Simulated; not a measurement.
A set of 12 reactions (ligand exchange), with CCSD(T)/CBS values in kJ/mol:

| reaction | ΔE |
| --- | --- |
| `[SiH3][CH2][AlH][SiH2]Cl` + `CC(=O)O` → `CC(=O)O[SiH2]Cl` + `[AlH2][CH2][SiH3]` | -87.0 |
| `C[SiH2][SiH](F)F` + `C=C[SiH2]O` → `C=C[SiH2]O[SiH](F)F` + `C[SiH3]` | -159.6 |
| `N=C(N)[Se][SiH3]` + `N=C(O)[SiH3]` → `N=C([SiH3])O[SiH3]` + `N=C(N)[SeH]` | -19.1 |
| `O[Si](O)(O)[TeH]` + `CCO` → `CCO[Si](O)(O)O` + H₂Te | -65.5 |
| `B[NH][GaH2]` + `C=N` → `BN=C` + `[NH2][GaH2]` | 15.3 |
| `CS[SiH2][SiH2]N` + `N[Si](O)(F)F` → `N[SiH2]O[Si](N)(F)F` + `CS[SiH3]` | -129.4 |
| `C=C(Cl)S[SiH3]` + `C=CS` → `C=CS[SiH3]` + `C=C(S)Cl` | 0.5 |
| `C=C=N[SiH2]Cl` + `CCO` → `CCO[SiH2]Cl` + `C=C=N` | -37.5 |
| `[SiH3][GeH2][GaH2]` + `C=N` → `C=[N][GaH2]` + `[SiH3][GeH3]` | 15.5 |
| `BCBC` + `[SiH3]N[SiH3]` → `CBN([SiH3])[SiH3]` + `BC` | -98.9 |
| `B/N=C(/O)[SiH3]` + `NCS` → `BSCN` + `N=C(O)[SiH3]` | 0.2 |
| `CNC([SiH3])S` + `[CH3][AlH][SH]` → `[CH3][AlH][S][SiH3]` + `CNCS` | -65.9 |

Isolated molecules relaxed with PBE0-D4/def2-TZVP; ΔE leaves out vibrations. CCSD(T)/CBS adds triple-zeta CCSD(T) − MP2 to the extrapolated MP2 energy (def2 sets, frozen cores). This one scheme is used for every species. Functionals use def2-TZVPP. B3LYP here is the variant with VWN-RPA as its local correlation; programs differ in this. Elements past krypton have def2 core potentials. For Ga, Ge, Se, Te outer-core shells are correlated without core-valence functions, which leaves a few kJ/mol of doubt a bond. Scalar relativity is left out up to krypton. Each species was taken in one conformer, which may not be the lowest. Close contacts that the SMILES don't draw, and that count in the energies: Cl···Al 2.50 Å in `[SiH3][CH2][AlH][SiH2]Cl`.

Question: Give the mean, mean absolute and largest difference (level minus CCSD(T)/CBS, kJ/mol) for: PBE-D4, r2SCAN-D4, B3LYP-D4, B2PLYP, PBE, PBE0, B3LYP, HF/def2-TZVPP, SCS-MP2/def2-TZVPP, CCSD/def2-TZVPP, HF/def2-QZVPP, SCS-MP2/def2-QZVPP, MP2/CBS(def2), CCSD/CBS(def2). (Best estimate.)

Answer: the program gave:
```tsv
level	mean	mean absolute	largest
PBE-D4	9.3	13.0	32.1
r2SCAN-D4	0.6	5.0	-17.7
B3LYP-D4	-0.5	3.9	12.3
B2PLYP	-2.5	4.1	7.4
PBE	9.0	13.3	31.9
PBE0	6.2	9.1	19.8
B3LYP	-1.1	5.5	-14.3
HF/def2-TZVPP	-10.9	14.7	-37.8
SCS-MP2/def2-TZVPP	-3.8	5.4	-12.6
CCSD/def2-TZVPP	-2.5	3.8	-12.1
HF/def2-QZVPP	-12.0	15.8	-40.3
SCS-MP2/def2-QZVPP	-3.6	4.9	-13.5
MP2/CBS(def2)	-0.5	3.2	8.6
CCSD/CBS(def2)	-1.3	2.3	-5.4
```

The largest T1 diagnostic in the set is 0.017, for `C=[N][GaH2]` (customary mark 0.02).

CCSD(T)/CBS is a level of theory with its own doubt, and the functionals carry their triple-zeta basis error, so these figures describe this set and don't rank the functionals.

Wall-clock times of runs on species here (3 to 15 atoms): PBE-D4/def2-TZVPP single point (45 runs), 0.3 to 11 s each on 2 to 4 threads, plus one NVIDIA H100 GPU for 5 of the runs; r2SCAN-D4/def2-TZVPP single point (45 runs), 0.6 to 17 s each on 2 to 4 threads, plus one NVIDIA H100 GPU for 5 of the runs; CCSD(T)/def2-QZVPP single point (8 runs), 3 s to 5.6 min each on 2 to 4 threads, plus one NVIDIA H100 GPU for 3 of the runs; PBE0-D4/def2-TZVP vibrational analysis (33 runs), 1.5 s to 5.1 min each on 2 to 4 threads, plus one NVIDIA H100 GPU for 2 of the runs. They ran on various AMD EPYC, Arm Neoverse and Intel Xeon processors (where recorded). Some hosts and some GPUs were shared with other jobs. The program was a development build.
